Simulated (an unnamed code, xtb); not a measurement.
Isomers of CH4BO2+ in order of energy

4 gas-phase structures of CH4BO2+, found in a search over its isomers (lower ones may exist). Each was relaxed with GFN2-xTB:

A. a singlet given by its coordinates
B. `B1OC[OH+]1`, a singlet
C. a singlet given by its coordinates
D. `BO[CH+]O`, a singlet

A (Å):

```xyz
8

C     0.9051    0.8257   -1.6660
B     0.1655   -1.4625   -0.6260
O     0.5324   -0.3978   -1.0802
O    -0.2765   -2.5559   -0.2438
H     0.9858    0.6917   -2.7463
H     1.8687    1.1319   -1.2545
H     0.1449    1.5748   -1.4362
H    -0.3150   -3.2992    0.3547
```

Close contacts (Å): C1–O3 1.41, B2–O3 1.21, B2–O4 1.24, C1–H5 1.09, C1–H6 1.09, C1–H7 1.09, O4–H8 0.96.

C (Å):

```xyz
8

C     0.3733    0.7465   -2.2896
B     1.6694   -0.0848   -0.2462
O     1.0670    0.6180   -1.2942
O     1.4030    0.0597    1.0024
H    -0.4013    0.0187   -2.5614
H     0.5187    1.6134   -2.9455
H     2.5442   -0.7733   -0.6206
H     0.7287    0.6122    1.4073
```

Close contacts (Å): C1–O3 1.22, B2–O3 1.40, B2–O4 1.28, C1–H5 1.10, C1–H6 1.10, B2–H7 1.17, O4–H8 0.96.

Problem. Estimate their order in r2SCAN-D4/def2-SVP energy at these geometries, lowest first.

Solution. Calculated order at r2SCAN-D4/def2-SVP: A (0.0), C (26.5), B (36.1), D (48.0) kcal/mol.

Energies above the lowest of each column, in kcal/mol; the last columns are at B3LYP-D3(BJ)/6-311G** geometries and were run for some of them only (a dash: not run or not comparable):

```csv
structure,GFN2-xTB,HF/STO-3G,r2SCAN-D4/def2-SVP,B3LYP-D3(BJ)/6-311G**,CCSD(T)/def2-TZVP
A,0.0,0.0,0.0,0.0,0.0
C,36.8,32.1,26.5,19.5,15.8
B,42.7,16.2,36.1,36.9,30.9
D,40.5,58.5,48.0,–,–
```

Every level run on A puts it lowest or level with the lowest. Some further structures that were screened fall inside this span and aren't listed. Flexible structures stand in one conformer each, not always the lowest. Frequencies (B3LYP-D3(BJ)/6-311G**) were run for A, B, C alone.

Over these structures GFN2-xTB departs from r2SCAN-D4/def2-SVP by 6.1 kcal/mol on average once a common shift is removed. The r2SCAN-D4/def2-SVP energy: about 1 s on a shared host (unnamed code, xtb 6.7.1 (Pople sets with spherical d functions)).

Hardware used for the timed runs behind this: 2 threads of Arm Neoverse V1. The machines were shared, and the unnamed code was a development build.
